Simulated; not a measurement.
Total energies of trans-NiI2(SMe2)2 (C4H12I2NiS2) from the program at PBE0-D4/def2-TZVP, gas phase (1 Eh = 27.2114 eV = 2625.5 kJ/mol). The reference geometry is relaxed at PBE-D4/def2-SVP.

Cartesian coordinates in Å:
```
Ni -0.085 -0.006 -0.059
I 0.774 2.359 -0.257
S -0.919 0.247 1.981
C -2.588 0.867 1.584
C -0.312 1.675 2.945
H -2.512 1.791 0.979
H -3.137 1.056 2.528
H -3.089 0.068 1.007
H -0.424 2.625 2.390
H -0.876 1.684 3.899
H 0.761 1.496 3.145
I -1.109 -2.306 0.063
S 0.849 -0.289 -2.052
C 0.450 -1.827 -2.955
C 2.540 -0.724 -1.519
H 0.607 -2.726 -2.331
H 1.084 -1.840 -3.864
H -0.617 -1.767 -3.240
H 2.511 -1.608 -0.853
H 3.159 -0.930 -2.415
H 2.935 0.155 -0.977
```

| state | geometry | energy (Eh) |
| --- | --- | --- |
| charge 0 singlet | reference | -3059.33824 |
| charge 1 doublet | reference | -3059.06330 |
| charge 1 doublet | relaxed at PBE-D4/def2-SVP | -3059.06677 |
| charge -1 doublet | reference | -3059.40884 |
| charge -1 doublet | relaxed at PBE-D4/def2-SVP | -3059.42711 |
| charge 0 triplet | relaxed at PBE-D4/def2-SVP | -3059.34429 |

In the def2 sets I takes a core potential; there is no spin–orbit coupling. Single mean-field runs in def2-TZVP are fitted with def2-universal-jkfit.

**Question.** Work out the vertical ionisation energy to the doublet.

**Answer.** E(charge 1 doublet) − E(charge 0 singlet) = -3059.06330 − (-3059.33824) = 0.27494 Eh = 7.48 eV. For comparison, −ε of the highest occupied level is 6.34 eV at this level, 1.14 eV less.

**Question.** Work out the vertical electron affinity, to the doublet.

**Answer.** E(charge 0 singlet) − E(charge -1 doublet) = -3059.33824 − (-3059.40884) = 0.07060 Eh = 1.92 eV. The basis lacks diffuse functions, which makes affinities too small.

**Question.** Give the fundamental gap IE − EA, the Mulliken electronegativity (IE + EA)/2 and the hardness (IE − EA)/2.

**Answer.** From the values in Eh: IE − EA = 0.27494 − 0.07060 = 0.20434 Eh = 5.56 eV; (IE + EA)/2 = 4.70 eV; (IE − EA)/2 = 2.78 eV. The HOMO–LUMO gap of the same run is 3.73 eV, 1.83 eV smaller than the fundamental gap.

**Question.** How much does the charge 1 doublet relax, and what is the adiabatic ionisation energy?

**Answer.** Relaxation: -3059.06330 − (-3059.06677) = 0.00347 Eh = 0.09 eV. Adiabatic ionisation energy: 0.27147 Eh = 7.39 eV, without zero-point energy. 

**Question.** How much does the charge -1 doublet relax, and what is the adiabatic electron affinity?

**Answer.** Relaxation: -3059.40884 − (-3059.42711) = 0.01827 Eh = 0.50 eV. Adiabatic electron affinity: 0.08887 Eh = 2.42 eV, without zero-point energy. 

**Question.** Which of the charge 0 states is lowest, and how far above it are the others?

**Answer.** The triplet. singlet: -3059.33824 − (-3059.34429) = 0.00605 Eh = 15.9 kJ/mol.

The restricted singlet is unstable towards broken spin symmetry in Hartree–Fock (as tested in another run); at PBE0-D4/def2-TZVP this wasn't settled. At PBE0-D4/def2-TZVP the relaxed charge 1 doublet is spin-contaminated (final ⟨S²⟩ up to 0.83, 0.75 for a pure state).

Time and hardware: 6 timed runs behind this (PBE0-D4/def2-TZVP single point; inputs of 21 atoms) took 4.4 to 12 s of wall time each (median 6.3 s), on one NVIDIA H100 GPU, with 2 threads of AMD EPYC 7R13. Launch command: `dft run in.yaml --threads 2 --pin off --events-out ev --progress --plain --max-ram 22528MiB --backend cuda --devices 0, --max-vram 18GiB`. The hosts and some GPUs were shared with other jobs. The program was a development build.
